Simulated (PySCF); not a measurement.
Job file and geometry (Å, from PBE0-D3(BJ)/def2-SVP) of an NMR shielding run on Ga(SeMe2)H3, C₂H₉GaSe, PySCF, GIAO B3LYP/pcSseg-1 Ga:pcSseg-2 NMR shielding, non-relativistic, gas phase; density fitting, a coarse starting grid and PySCF grid level 2 are the driver's defaults:

```
$ OMP_NUM_THREADS=1 python probes_run.py task.json out

{"job": {"kind": "nmr", "xc": "B3LYP", "basis": {"default": "pcSseg-1", "Ga": "pcSseg-2"}, "pop": false}, "charge": 0, "multiplicity": 1}
Ga     0.577868     0.802173    -1.875481
Se     0.477583     0.671540     0.729586
C      0.943695    -1.200652     0.914518
C     -1.443322     0.485544     0.899264
H      0.412136    -1.784090     0.151080
H      0.696164    -1.546957     1.926410
H      2.026297    -1.277457     0.748977
H     -1.810030    -0.218631     0.140537
H     -1.696301     0.146682     1.912329
H     -1.876539     1.478054     0.719050
H      2.143040     0.706370    -2.063612
H     -0.139671     2.196677    -2.063017
H     -0.280299    -0.511343    -2.117441
```

**Question.** Write the output of this run.

**Answer.** 
```
coarse grid: 47360 points
cycle   1  E = -4407.7997275455  dE = -1.561e+00  |g| = 1.376e+00  |ddm| = 3.137e+00
cycle   2  E = -4407.7122884122  dE =  8.744e-02  |g| = 1.670e+00  |ddm| = 8.886e-01
cycle   3  E = -4407.8937597862  dE = -1.815e-01  |g| = 2.246e-01  |ddm| = 6.176e-01
cycle   4  E = -4407.8976535328  dE = -3.894e-03  |g| = 5.285e-02  |ddm| = 1.154e-01
cycle   5  E = -4407.8979061512  dE = -2.526e-04  |g| = 7.844e-03  |ddm| = 3.966e-02
cycle   6  E = -4407.8979185428  dE = -1.239e-05  |g| = 2.476e-03  |ddm| = 1.276e-02
cycle   7  E = -4407.8979203225  dE = -1.780e-06  |g| = 6.250e-04  |ddm| = 2.840e-03
final grid: 97128 points
cycle   8  E = -4407.8979030246  dE = -2.309e-08  |g| = 7.942e-04  |ddm| = 1.941e-03
cycle   9  E = -4407.8979028992  dE =  1.254e-07  |g| = 1.065e-03  |ddm| = 1.419e-03
cycle  10  E = -4407.8979031793  dE = -2.801e-07  |g| = 8.300e-05  |ddm| = 7.986e-04
cycle  11  E = -4407.8979031809  dE = -1.589e-09  |g| = 1.068e-05  |ddm| = 1.009e-04
cycle  12  E = -4407.8979031809  dE = -2.365e-11  |g| = 1.929e-06  |ddm| = 8.548e-06
converged SCF energy = -4407.8979031809

GIAO shielding tensors (ppm)
atom      isotropic    diamagn.    paramagn.     s11        s22        s33       span
  0 Ga    1481.354    2640.028   -1158.674   1414.487   1482.018   1547.556    133.069
  1 Se    1704.198    2999.862   -1295.665   1454.709   1573.801   2084.083    629.373
  2 C      156.855     248.701     -91.845    140.003    147.988    182.575     42.572
  3 C      157.212     248.703     -91.491    140.595    148.405    182.636     42.042
  4 H       29.409      30.781      -1.372     24.071     28.120     36.035     11.965
  5 H       29.356      29.436      -0.080     23.289     26.314     38.465     15.176
  6 H       29.427      29.469      -0.042     24.172     26.092     38.016     13.845
  7 H       29.416      30.809      -1.393     24.086     28.092     36.071     11.985
  8 H       29.367      29.439      -0.072     23.292     26.323     38.486     15.194
  9 H       29.443      29.493      -0.050     24.163     26.125     38.040     13.877
 10 H       26.983      29.018      -2.035     20.283     23.590     37.076     16.793
 11 H       27.000      29.060      -2.059     20.288     23.700     37.013     16.725
 12 H       27.339      29.716      -2.377     20.676     25.336     36.006     15.330
```

**Question.** Turn these shieldings into chemical shifts. Referencing at the same level of theory: [Ga(H2O)6]3+ for 71Ga (σref 1798.95); Me2Se for 77Se (σref 1680.17); TMS for 13C (σref 179.24), 1H (σref 31.38).

**Answer.** Averaging equivalent atoms: Ga 0: 318; Se 1: -24; C 2/3: 22.2; H 10/11/12: 4.28; H 4/5/6/7/8/9: 1.98 ppm. 

Relativistic effects, spin–orbit coupling among them, are left out; they matter for Ga, Se and for the light atoms bonded to it.

Size and cost of the density-fitted run: 183 basis functions, 59 s wall time on 1 thread of an Intel Xeon, shared host; peak memory 1.1 GiB.
